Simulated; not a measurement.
Born–Oppenheimer molecular dynamics of C$_{2}$H$_{7}$O$_{2}$Si (12 atoms, charge -1, multiplicity 1). It goes on from the last frame of an earlier run, with new velocities.

All numbers below come from UKS PBE0/STO-3G.

| Property | Result |
| --- | --- |
| ensemble | NVT, Langevin thermostat |
| time step | 0.25 fs |
| steps asked | 250 |
| set temperature | 1500 K |
| friction | 0.02 /fs |
| seed | 82609 |

Frames 5 fs apart, positions in Å, forces in eV/Å.

Velocities at 2.5 fs (Å/ps):

```
C -0.93 -5.91 -14.90
C 15.93 17.53 11.01
O 10.85 13.67 -3.25
O -7.43 1.36 -4.47
H 34.10 30.78 38.90
H 35.43 -24.96 10.47
H 24.39 26.71 -43.65
Si -7.33 -9.40 2.46
H -30.33 -1.01 -9.26
H -3.76 -16.27 -8.55
H -10.56 20.42 -12.46
H 6.54 -50.44 -0.62
```

```xyz
12
Properties=species:S:1:pos:R:3:forces:R:3 time_fs=2.5 energy_less_start_eV=0.349 T=1179
C 0.205 -0.271 -2.309 -0.20 -1.96 2.85
C -0.211 0.359 -0.818 -0.10 -0.80 -0.45
O -0.609 1.542 -0.700 -0.16 1.04 -0.36
O -0.052 -0.539 0.145 0.29 -0.01 0.32
H 0.294 -1.377 -2.124 -1.08 0.72 -0.55
H 1.255 -0.068 -2.387 0.90 1.28 -1.13
H -0.441 -0.026 -3.159 0.41 0.14 -0.04
Si 0.165 0.024 2.083 -1.98 -1.66 -1.13
H -1.141 0.762 2.093 0.71 -0.44 -0.87
H 0.137 -1.441 2.294 -0.20 0.59 -0.05
H 0.372 0.350 3.416 0.26 0.37 2.58
H 1.470 0.432 1.766 1.14 0.72 -1.17
12
Properties=species:S:1:pos:R:3:forces:R:3 time_fs=7.5 energy_less_start_eV=0.930 T=845
C 0.203 -0.287 -2.344 3.19 2.55 1.97
C -0.134 0.436 -0.779 -1.35 -1.31 -2.19
O -0.561 1.615 -0.720 0.38 0.60 0.26
O -0.071 -0.536 0.121 0.42 0.64 0.47
H 0.340 -1.313 -1.965 -1.30 -0.52 -1.61
H 1.300 0.005 -2.452 -1.15 -0.08 -0.09
H -0.241 0.107 -3.324 -0.27 -1.62 1.71
Si 0.125 -0.003 2.085 1.78 0.19 0.32
H -1.159 0.737 1.944 0.57 -0.36 -0.24
H 0.134 -1.445 2.286 -0.61 0.18 0.46
H 0.355 0.503 3.550 -0.25 -0.77 -1.38
H 1.577 0.208 1.663 -1.42 0.51 0.31
12
Properties=species:S:1:pos:R:3:forces:R:3 time_fs=12.5 energy_less_start_eV=0.836 T=1007
C 0.207 -0.278 -2.312 1.00 0.37 2.02
C -0.111 0.470 -0.796 -1.81 -1.94 -0.33
O -0.507 1.677 -0.739 0.82 -0.61 0.15
O -0.096 -0.533 0.131 0.55 1.70 -1.40
H 0.071 -1.361 -2.098 1.02 0.61 -0.45
H 1.197 0.084 -2.601 1.41 -1.22 1.11
H -0.170 -0.067 -3.281 -2.86 0.68 -0.98
Si 0.115 -0.005 2.087 0.57 -0.17 -1.53
H -1.109 0.755 1.716 0.44 -0.04 0.96
H 0.065 -1.407 2.408 -0.72 -0.30 0.09
H 0.309 0.488 3.471 -0.12 0.13 -0.15
H 1.518 0.081 1.631 -0.31 0.80 0.52
12
Properties=species:S:1:pos:R:3:forces:R:3 time_fs=17.5 energy_less_start_eV=0.858 T=1088
C 0.205 -0.253 -2.272 -1.58 -0.31 -3.75
C -0.161 0.461 -0.823 -0.51 -0.19 0.39
O -0.470 1.725 -0.763 0.82 -2.67 0.07
O -0.105 -0.542 0.103 0.55 1.51 -1.15
H -0.040 -1.338 -2.252 0.87 0.13 0.97
H 1.288 -0.131 -2.601 -1.26 -0.15 0.59
H -0.457 -0.061 -3.285 1.80 0.87 3.00
Si 0.122 -0.012 2.071 -2.72 -2.39 -1.19
H -0.985 0.765 1.613 -0.61 0.94 0.82
H -0.203 -1.410 2.525 0.16 0.93 -0.91
H 0.222 0.471 3.381 0.13 0.93 1.84
H 1.452 0.112 1.761 2.34 0.39 -0.69
12
Properties=species:S:1:pos:R:3:forces:R:3 time_fs=22.5 energy_less_start_eV=1.352 T=853
C 0.169 -0.243 -2.271 0.84 -1.38 2.16
C -0.203 0.453 -0.863 1.13 0.35 1.49
O -0.457 1.732 -0.781 0.50 -3.04 -0.22
O -0.121 -0.542 0.068 0.60 1.46 0.43
H -0.013 -1.305 -2.178 -2.26 -0.60 0.14
H 1.227 -0.491 -2.489 0.23 2.66 -0.60
H -0.502 0.279 -2.900 0.02 0.21 -2.52
Si 0.124 -0.013 2.042 -1.14 2.10 0.29
H -1.040 0.898 1.641 1.25 -0.49 0.68
H -0.487 -1.321 2.418 0.92 0.49 -0.36
H 0.135 0.603 3.508 0.45 -1.06 -1.53
H 1.693 0.234 1.791 -2.54 -0.68 0.06
12
Properties=species:S:1:pos:R:3:forces:R:3 time_fs=27.5 energy_less_start_eV=1.067 T=1153
C 0.156 -0.280 -2.246 -3.88 2.31 0.65
C -0.208 0.472 -0.855 2.09 -3.37 1.20
O -0.447 1.693 -0.792 -0.33 1.22 0.10
O -0.128 -0.522 0.053 0.23 1.40 1.61
H -0.428 -1.260 -2.022 1.25 1.88 -1.93
H 1.211 -0.399 -2.445 0.56 -0.22 -0.07
H -0.318 0.604 -2.837 0.82 -3.09 -0.75
Si 0.118 0.021 2.019 -2.30 0.35 -1.74
H -0.965 0.989 1.787 0.30 -0.02 -0.66
H -0.516 -1.266 2.307 0.60 -0.08 0.03
H 0.153 0.510 3.342 0.75 -0.12 2.03
H 1.545 0.233 1.773 -0.11 -0.27 -0.47
12
Properties=species:S:1:pos:R:3:forces:R:3 time_fs=32.5 energy_less_start_eV=0.779 T=1502
C 0.089 -0.291 -2.223 2.80 5.42 -1.03
C -0.170 0.469 -0.823 0.08 -1.96 -2.01
O -0.438 1.677 -0.797 -0.22 2.21 0.53
O -0.131 -0.493 0.058 0.16 -0.08 2.73
H -0.659 -1.005 -2.284 -0.67 -3.06 -0.58
H 1.192 -0.338 -2.369 -0.64 -2.44 0.86
H -0.016 0.417 -3.054 -1.43 0.30 -0.15
Si 0.101 0.059 1.982 -2.45 -0.91 2.13
H -0.826 1.148 1.818 -0.31 0.16 -0.49
H -0.364 -1.302 2.259 -0.07 0.15 -0.20
H 0.308 0.377 3.472 -0.14 -0.19 -0.83
H 1.416 0.202 1.694 2.89 0.40 -0.97
12
Properties=species:S:1:pos:R:3:forces:R:3 time_fs=37.5 energy_less_start_eV=1.169 T=1355
C 0.042 -0.224 -2.264 0.44 -4.71 -4.38
C -0.107 0.424 -0.828 -2.77 3.48 -2.21
O -0.420 1.677 -0.817 0.91 -1.09 0.70
O -0.147 -0.484 0.100 0.32 -0.54 1.21
H -0.716 -1.072 -2.604 1.27 1.10 2.46
H 1.058 -0.789 -2.190 -1.74 1.00 -0.84
H -0.069 0.210 -3.348 1.27 1.23 2.72
Si 0.075 0.106 1.971 3.70 0.80 0.47
H -0.787 1.302 1.752 0.24 -0.92 0.26
H -0.315 -1.251 2.186 -0.71 -0.67 0.17
H 0.441 0.289 3.474 -0.73 0.42 -1.25
H 1.588 0.279 1.528 -2.21 -0.11 0.69
12
Properties=species:S:1:pos:R:3:forces:R:3 time_fs=42.5 energy_less_start_eV=1.139 T=1307
C -0.003 -0.226 -2.344 -0.30 -4.77 1.73
C -0.101 0.417 -0.873 -1.91 -0.42 0.64
O -0.402 1.634 -0.819 0.37 1.36 0.30
O -0.138 -0.479 0.162 0.32 0.80 -2.61
H -0.701 -1.089 -2.417 -2.02 1.49 -0.17
H 0.718 -1.027 -2.184 2.66 0.95 -0.83
H 0.022 0.246 -3.324 0.47 0.73 0.20
Si 0.080 0.170 1.975 -1.09 -2.41 -1.42
H -0.761 1.311 1.722 -0.56 0.04 0.27
H -0.318 -1.279 2.193 -0.02 1.04 0.12
H 0.398 0.366 3.318 -0.10 0.75 2.33
H 1.363 0.466 1.558 2.18 0.45 -0.55
12
Properties=species:S:1:pos:R:3:forces:R:3 time_fs=47.5 energy_less_start_eV=1.038 T=1538
C -0.057 -0.306 -2.408 2.37 -1.56 2.53
C -0.126 0.423 -0.908 0.69 -4.93 1.94
O -0.392 1.601 -0.789 -0.61 4.71 -0.54
O -0.079 -0.446 0.181 0.02 0.32 -3.03
H -0.996 -0.926 -2.247 0.90 0.94 -2.11
H 0.849 -1.056 -2.419 -2.06 1.49 0.10
H 0.180 0.444 -3.231 -1.63 -1.13 0.82
Si 0.090 0.229 1.971 2.87 1.50 0.14
H -0.819 1.314 1.757 -0.84 0.07 -0.06
H -0.314 -1.132 2.264 -0.19 -0.35 0.13
H 0.315 0.564 3.491 0.12 -0.21 -1.48
H 1.483 0.748 1.406 -1.62 -0.85 1.56
12
Properties=species:S:1:pos:R:3:forces:R:3 time_fs=52.5 energy_less_start_eV=1.007 T=1566
C -0.083 -0.385 -2.410 0.95 2.14 2.39
C -0.127 0.341 -0.915 -0.62 4.77 1.10
O -0.395 1.644 -0.773 0.86 -3.64 -1.93
O 0.013 -0.400 0.159 0.07 -2.09 -0.43
H -1.130 -0.638 -2.479 -0.15 -1.82 -0.85
H 0.805 -1.030 -2.619 -1.54 -0.54 0.47
H 0.039 0.459 -3.054 0.11 0.98 -0.98
Si 0.101 0.290 1.959 -0.79 4.11 0.98
H -1.025 1.355 1.803 1.24 -1.73 -0.31
H -0.356 -1.004 2.304 -0.14 -1.31 -0.15
H 0.200 0.664 3.485 0.74 -0.21 -1.50
H 1.405 0.875 1.431 -0.74 -0.65 1.19
12
Properties=species:S:1:pos:R:3:forces:R:3 time_fs=57.5 energy_less_start_eV=1.280 T=1567
C -0.116 -0.413 -2.363 -0.91 1.52 -3.63
C -0.143 0.308 -0.887 -1.51 6.48 -0.67
O -0.390 1.650 -0.767 0.77 -4.88 -1.98
O 0.096 -0.384 0.153 0.68 -3.16 1.41
H -1.098 -0.743 -2.886 0.98 0.04 2.06
H 0.623 -1.234 -2.708 -0.74 1.54 1.32
H 0.030 0.518 -3.039 0.72 -1.66 0.96
Si 0.078 0.362 1.956 -1.38 -1.88 -2.15
H -1.080 1.115 1.705 -1.00 0.76 -0.57
H -0.420 -1.016 2.237 0.82 0.47 0.19
H 0.187 0.788 3.237 0.29 0.59 3.61
H 1.281 0.996 1.575 1.28 0.17 -0.56
```

Of the whole run (62 fs, mean temperature of the second half 1440 K): A run of 0.062 ps of so small a system gives no equilibrium averages. Limits of this set-up: minimal basis, an anion without diffuse functions, the dipole of an ion depends on the origin.

The run took 8.1 min on 1 thread of Intel(R) Xeon(R) 6975P-C (Granite Rapids), with other jobs on the host, peak memory 0.15 GiB.
